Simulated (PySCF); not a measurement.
The isolated species C2H10Al2 ((H2Al-mu-Me)2) is ionised with synchrotron light (hν = 2400.0 eV). Calculated photoelectron kinetic energies of its computed core levels, recoil neglected:

| line | kinetic energy (eV) |
| --- | --- |
| 1 | 2109.31 |
| 2 | 833.47 |

The calculation used delta-SCF UKS SCAN, pcX-2 on the ionised atom, pcseg-1 elsewhere, spin-free X2C in PySCF.

Which element, shell and site does each line come from? Bonds: Al1–C4, Al1–C8, C4–Al5, Al5–C8. Hydrogens: H2, H3 on Al1; H9, H10, H11 on C4; H6, H7 on Al5; H12, H13, H14 on C8.

Against the vacuum level, binding energy = hν − kinetic energy.

```csv
line,binding energy (eV),level,atoms,environment
1,290.69,C 1s,C4/C8,carbon bonded to 2 Al and 3 H
2,1566.53,Al 1s,Al1/Al5,aluminium bonded to 2 C and 2 H
```

Which photon energy gives electrons from C 1s of C4/C8 a kinetic energy of 50 eV, and what is their de Broglie wavelength?

hν = 290.69 + 50 = 340.69 eV, recoil neglected; λ = 12.264 Å/√(E/eV) = 1.73 Å.

Other core shells, valence and Auger electrons aren't listed. The first atom of each set that the bonding makes equivalent was ionised and stands for the set. Geometry: PBE0-D3(BJ)/def2-SVP; no solvent, vibrations or thermal averaging.

Run time: the PySCF run behind this (14 atoms in its input) took 17 s of wall time on one thread of Arm Neoverse V1, with a peak memory of 0.46 GiB. The host was shared with other jobs.
